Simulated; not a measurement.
(EtBe-mu-OH)2 (C₄H₁₂Be₂O₂), relaxed as a singlet with RKS PBE-D4/def2-SVP, starting from the GFN2-xTB geometry. Force threshold 0.02 eV/Å.

Start:

| atom | x (Å) | y (Å) | z (Å) |
| --- | --- | --- | --- |
| Be1 | -0.502 | -0.154 | -0.978 |
| Be2 | 0.502 | -0.096 | 0.983 |
| C3 | -1.300 | -0.193 | -2.555 |
| C4 | -0.392 | 0.098 | -3.762 |
| C5 | 1.304 | -0.025 | 2.556 |
| C6 | 0.386 | 0.262 | 3.756 |
| O7 | -0.985 | 0.108 | 0.499 |
| O8 | 0.983 | -0.377 | -0.492 |
| H9 | -1.768 | -1.163 | -2.752 |
| H10 | -2.137 | 0.507 | -2.626 |
| H11 | -0.955 | 0.055 | -4.695 |
| H12 | 0.051 | 1.088 | -3.685 |
| H13 | 0.416 | -0.628 | -3.825 |
| H14 | -1.809 | 0.316 | 0.925 |
| H15 | 1.838 | -0.951 | 2.793 |
| H16 | 2.094 | 0.731 | 2.587 |
| H17 | -0.108 | 1.224 | 3.645 |
| H18 | -0.383 | -0.502 | 3.849 |
| H19 | 0.953 | 0.281 | 4.688 |
| H20 | 1.811 | -0.583 | -0.912 |

Problem. Estimate the energy that the relaxation releases and the steps that it takes.

Solution. 0.27 eV, in 14 steps; 23 s on 4 threads of Arm Neoverse V1 on a shared host. The force fell under the threshold at step 5, but the optimiser went on. No frequencies were taken in this run, so the end may be a saddle point.

Problem. Does the start keep its bonding?

Solution. By distances, no bond broke or formed. The bond that changes most is Be1–C3, from 1.77 to 1.71 Å (atoms count from 1).

Problem. Predict the relaxed structure.

Solution. 
```xyz
20

Be   -0.537   -0.076   -1.023
Be    0.531   -0.048    1.027
C    -1.306   -0.094   -2.545
C    -0.375   -0.035   -3.771
C     1.300   -0.019    2.550
C     0.384    0.217    3.764
O    -0.999    0.017    0.518
O     0.993   -0.150   -0.513
H    -1.947   -1.007   -2.610
H    -2.042    0.744   -2.596
H    -0.918   -0.060   -4.742
H     0.241    0.890   -3.779
H     0.339   -0.888   -3.790
H    -1.849    0.097    0.969
H     1.858   -0.977    2.687
H     2.108    0.752    2.537
H    -0.148    1.191    3.698
H    -0.403   -0.566    3.847
H     0.925    0.221    4.736
H     1.846   -0.207   -0.963
```
Bond lengths (bridged metal pairs left out): 4 × Be–O 1.61 Å; 2 × Be–C 1.71 Å; 2 × C–C 1.54 Å; 10 × C–H 1.11 to 1.12 Å; 2 × H–O 0.97 Å.
